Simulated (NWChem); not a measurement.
Species: bifluoride (HF$_{2}$ anion); SMILES of its parts F.[F-]

```xyz
3

F      0.0000     0.0000    -1.1503
H      0.0000     0.0000     0.0000
F      0.0000     0.0000     1.1503
```
Atoms are numbered in this order, from 1.

Program: NWChem. The geometry was optimised at B3LYP/def2-SVPD. Static field.

Problem. Estimate the computed values for B3LYP/def2-TZVPD. Quantities: isotropic polarisability (bohr³); anisotropy (bohr³).

Solution. 
```json
{
  "isotropic polarisability (bohr³)": "16.5",
  "anisotropy (bohr³)": "6.4"
}
```
